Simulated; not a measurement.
A structure relaxed at PBE0-D4/def2-TZVP, charge 0, multiplicity 1:

```xyz
13

C    -0.2814   -1.7635   -0.0625
Si   -0.0259    0.0623    0.1432
C    -0.5320    1.0596   -1.3368
C     1.0761    0.7309    1.4076
O    -0.3881    0.7029    1.6336
H     0.2886   -2.1463   -0.9131
H    -1.3367   -1.9868   -0.2430
H     0.0337   -2.2968    0.8358
H     0.0311    0.7588   -2.2242
H    -0.3589    2.1221   -1.1586
H    -1.5942    0.9154   -1.5535
H     1.4706    1.7450    1.3636
H     1.6171    0.0964    2.1079
```

Q: Give its formula and SMILES.

A: C3H8OSi, `C[Si]1(C)CO1`.

Q: Point group (tolerance 0.08 Å, 0.16 Å for H)?

A: Cs.

Q: Summarise the bond lengths by kind.

A: 3 × C–Si 1.806 to 1.855 Å; 8 × C–H 1.089 to 1.094 Å; 1 × O–Si 1.662 Å; 1 × C–O 1.482 Å.

Computed with an electronic-structure code.

Wall-clock times of runs on this molecule (13 atoms): PBE0-D4/def2-TZVP relaxation, 59 s; PBE0-D4/def2-TZVP vibrational analysis, 5.2 min. They ran on 4 threads of Arm Neoverse N1. The hosts were shared with other jobs. The program was a development build.
